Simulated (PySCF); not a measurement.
Compound: dimethylphenylphosphine, C₈H₁₁P.
SMILES: `CP(C)c1ccccc1`

Theory: TDDFT wB97X-D/def2-SVPD, vertical, gas phase, core orbitals frozen in the response in PySCF. Isolated species at its PBE0-D3(BJ)/def2-SVP geometry (one conformer only). Torsions of this conformer, `[CH3:1][P:2]([CH3:3])[c:4]1[cH:5][cH:6][cH:7][cH:8][cH:9]1`: C1–P2–C4–C5 -76°.

| state | E (eV) | ν̃ (cm⁻¹) | f | \|μ\| (D) | main configurations (H = HOMO, L = LUMO) |
| --- | --- | --- | --- | --- | --- |
| S1 | 5.22 | 42070 | 0.0026 | 0.36 | H→L+1 (54%), H-1→L (29%), H-2→L+1 (10%) |
| S2 | 5.31 | 42790 | 0.176 | 2.96 | H→L (88%) |
| S3 | 6.12 | 49330 | 0.066 | 1.69 | H→L+1 (40%), H-1→L (32%), H-2→L+1 (24%) |
| S4 | 6.31 | 50870 | 0.0090 | 0.61 | H-2→L (48%), H-1→L+1 (43%) |
| S5 | 6.50 | 52460 | 0.132 | 2.31 | H→L+2 (51%), H→L+3 (24%) |
| S6 | 6.81 | 54890 | 0.0062 | 0.49 | H→L+3 (46%), H→L+2 (26%) |
| S7 | 6.93 | 55910 | 0.226 | 2.93 | H→L+4 (39%), H→L+6 (16%), H-2→L (9%) |
| S8 | 7.03 | 56720 | 0.486 | 4.27 | H-1→L+1 (37%), H-2→L (26%) |
| S9 | 7.09 | 57200 | 0.334 | 3.53 | H-2→L+1 (46%), H-1→L (26%) |
| S10 | 7.46 | 60170 | 0.080 | 1.68 | H→L+5 (20%), H→L+8 (20%), H→L+4 (16%) |

Triplets (Tamm–Dancoff): T1 4.02 eV, H→L (50%), H-1→L+1 (22%), H-2→L (22%); T2 4.67 eV, H→L+1 (46%), H-1→L (20%), H-2→L+1 (19%); T3 4.71 eV, H-1→L+1 (63%), H→L (20%); T4 5.08 eV, H-1→L (75%), H→L+1 (18%).

The lowest singlet comes at 238 nm (503 kJ/mol) in the ultraviolet; it is very weak; its leading configuration is HOMO→LUMO+1 (54%). The strongest level in the table is S8 at 7.03 eV (176 nm, f = 0.486). Löwdin shares by element: HOMO phosphorus 46%, carbon 27% or more (atoms not listed hold the other 27%); LUMO carbon 63% or more (atoms not listed hold the other 37%). The oscillator strengths of these states sum to 1.518; summed over the whole spectrum of an exact calculation they would give the number of electrons, 74 (Thomas–Reiche–Kuhn). The listed states span 2.24 eV, and the widest gap between neighbours is 0.81 eV (S2 to S3). Of the 10 states listed, 7 reach f = 0.01 and none stays under 0.0005. The vertical ionisation energy (ΔSCF) is 8.10 eV, 0.64 eV above S10. Singlets were solved by full linear response, triplets in the Tamm–Dancoff approximation.

Cost: the TDDFT wB97X-D/def2-SVPD run behind this (20 atoms in its input) took 4.4 min of wall time on one thread of Arm Neoverse V1, with a peak memory of 1.3 GiB. The host was shared with other jobs.
